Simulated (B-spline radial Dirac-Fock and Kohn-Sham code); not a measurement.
Diagram lines of No

System: atomic nobelium in the configuration [Rn] 5f14 6d1 7s1 (an excited configuration).

Input file task.json (cfg lists n, l and occupation; rrms is the nuclear radius in fm):

```json
{"items": [{
  "Z": 102,
  "q": 0,
  "cfg": [[1, 0, 2], [2, 0, 2], [2, 1, 6], [3, 0, 2], [3, 1, 6], [3, 2, 10], [4, 0, 2], [4, 1, 6], [4, 2, 10], [4, 3, 14], [5, 0, 2], [5, 1, 6], [5, 2, 10], [5, 3, 14], [6, 0, 2], [6, 1, 6], [6, 2, 1], [7, 0, 1]],
  "A": 259,
  "rrms": 5.8989,
  "do": ["binding"]
}]}
```

Run with: `python xray_run.py task.json out`

Level of theory: Dirac-Fock ΔSCF + Breit + QED; an atomic code on a B-spline grid. A line energy is the difference of two single-hole energies; the list is a selection of electric-dipole transitions between resolved j subshells. Electron correlation is not included.

```
 line  energy (eV)  wavelength (Å)
 Kβ2'     147726.5        0.083928
Kβ2''     147305.0        0.084168
  Kβ1     143488.2        0.086407
  Kβ3     141961.4        0.087337
  Kα1     127349.7        0.097357
  Kα2     120943.9         0.10251
  Lγ4      28934.0         0.42851
  Lγ6      28089.1         0.44140
  Lγ3      27757.4         0.44667
  Lγ2      27335.9         0.45356
  Lγ1      27107.4         0.45738
  Lγ5      26153.1         0.47407
  Lβ3      23519.1         0.52716
  Lβ1      23225.7         0.53382
  Lβ4      21992.3         0.56376
  Lβ5      21699.6         0.57137
  Lβ7      21356.5         0.58055
  Lβ2      20775.6         0.59678
 Lβ15      20701.7         0.59891
   Lη      20572.1         0.60268
```

Values without a named source are computed, but for edge energies of neutral atoms, which are taken from tables.
